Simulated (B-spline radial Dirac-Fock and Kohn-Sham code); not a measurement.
## Relative photoemission cross sections at 6000 eV: 3s, 3p1/2, 3p3/2, Xe to Pu

Method: a relativistic central-field model (Hartree-Slater potential of the initial state, Latter tail, multipole expansion of the photon field, Dirac-Fock thresholds). Computed with a B-spline atomic structure program. Cross sections are relative to C 1s, computed as 0.2011 kb at this energy; β is from the dipole term. Free atoms in their tabulated ground configurations, whose changes along a row show as steps; without correlation, outer binding energies come out low.

```
 Z  element  σ 3s  σ 3p1/2  σ 3p3/2  β 3p3/2  binding 3p3/2 (eV)
54       Xe  23.4     23.0     41.1     1.57               943.3
56       Ba  25.6     26.4     47.1     1.59              1074.5
57       La  26.7     28.1     50.2     1.60              1140.5
58       Ce  27.8     29.9     53.5     1.61              1197.5
59       Pr  29.0     31.8     56.8     1.62              1245.9
60       Nd  30.1     33.7     60.3     1.63              1304.8
61       Pm  31.3     35.6     63.8     1.64              1364.7
62       Sm  32.4     37.5     67.5     1.65              1425.6
63       Eu  33.6     39.5     71.2     1.65              1487.6
64       Gd  34.7     41.6     75.0     1.66              1560.3
65       Tb  35.9     43.6     78.9     1.66              1615.0
66       Dy  37.1     45.7     82.9     1.67              1680.5
67       Ho  38.2     47.8     87.0     1.67              1747.1
68       Er  39.4     49.9     91.1     1.67              1814.9
69       Tm  40.5     52.0     95.4     1.68              1883.8
70       Yb  41.6     54.2     99.7     1.68              1954.1
71       Lu  42.8     56.3      104     1.68              2035.5
72       Hf  43.8     58.4      109     1.68              2119.1
73       Ta  44.9     60.4      113     1.68              2204.7
74        W  45.9     62.5      118     1.68              2292.4
75       Re  46.9     64.5      122     1.67              2382.1
76       Os  47.9     66.4      127     1.67              2473.8
80       Hg  51.3     73.5      146     1.64              2860.2
81       Tl  52.0     75.1      151     1.63              2968.2
82       Pb  52.7     76.6      155     1.62              3078.5
86       Rn  54.7     81.2      175     1.55              3543.2
88       Ra  55.3     82.6      185     1.51              3799.5
89       Ac  55.5     83.1      190     1.48              3929.8
90       Th  55.7     83.4      195     1.45              4062.3
91       Pa  55.7     83.5      199     1.42              4185.5
92        U  55.7     83.4      204     1.38              4315.9
93       Np  55.5     83.0      209     1.34              4448.0
94       Pu  55.5     82.3      214     1.29              4576.4
```
